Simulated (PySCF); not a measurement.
Compound: C5H14GeSi.
SMILES with atom numbers: `[SiH3:1][GeH2:2][CH:3]1[CH2:4][CH2:5][CH2:6][CH2:7]1` (hydrogens: H8, H9, H10 on Si1; H11, H12 on Ge2; H13 on C3; H14, H15 on C4; H16, H17 on C5; H18, H19 on C6; H20, H21 on C7)

Structure used (PBE0-D3(BJ)/def2-SVP), in Å, numbered top down from 1:
```xyz
21
C5H14GeSi angstrom
Si     3.468    0.594   -0.029
Ge     1.769   -1.064    0.179
C      0.032   -0.201    0.496
C     -1.170   -1.149    0.529
C     -2.385   -0.215    0.415
C     -1.880    1.042   -0.333
C     -0.378    0.811   -0.576
H      3.224    1.430   -1.246
H      3.442    1.494    1.167
H      4.832   -0.011   -0.137
H      2.106   -2.025    1.340
H      1.678   -1.899   -1.118
H      0.105    0.317    1.470
H     -1.130   -1.826   -0.343
H     -1.197   -1.785    1.427
H     -3.229   -0.700   -0.098
H     -2.744    0.058    1.419
H     -2.421    1.215   -1.275
H     -2.032    1.942    0.282
H     -0.221    0.373   -1.577
H      0.211    1.741   -0.543
```

Computed with PySCF at PBE0/pcSseg-1, non-relativistic, on one gas-phase PBE0-D3(BJ)/def2-SVP geometry that isn't relaxed in the solvent. The solvent is an IEF-PCM continuum (Bondi radii, 1.10 Å for H, scaled by 1.2). Specific hydrogen bonds and non-electrostatic terms are outside this model. Spin–orbit coupling is left out although an atom past zinc is present.

Gas phase at PBE0/pcSseg-1: HOMO -7.82 eV, LUMO 0.41 eV, dipole 0.98 D.

What does the continuum do to the energy, the frontier levels and the dipole at PBE0/pcSseg-1 in methanol and acetonitrile?

| solvent | ε | E(solvent) − E(gas) (kcal/mol) | polarisation term (kcal/mol) | distortion of the solute (kcal/mol) | HOMO (eV) | LUMO (eV) | dipole (D) |
| --- | --- | --- | --- | --- | --- | --- | --- |
| methanol | 32.61 | -0.70 | -0.76 | 0.06 | -7.70 | 0.53 | 1.18 |
| acetonitrile | 35.69 | -0.71 | -0.77 | 0.06 | -7.70 | 0.53 | 1.18 |

The first energy column is the sum of the next two and covers electrostatics alone. From methanol to acetonitrile the lowering changes by a factor 1.00, Onsager's factor (ε − 1)/(2ε + 1) by 1.00 and ε itself by 1.1.

Give the dipole vector in the frame of the coordinates (D, pointing from negative to positive charge), gas and acetonitrile.

Gas (-0.95, 0.21, 0.14), solvent (-1.11, 0.33, 0.20). Its length changes by +20 % and its direction by 4°.

Time and hardware: 3 timed runs behind this (PBE0/pcSseg-1 NMR shielding; inputs of 21 atoms) took 71 to 88 s of wall time each, on one thread of Arm Neoverse N1. The hosts were shared with other jobs.
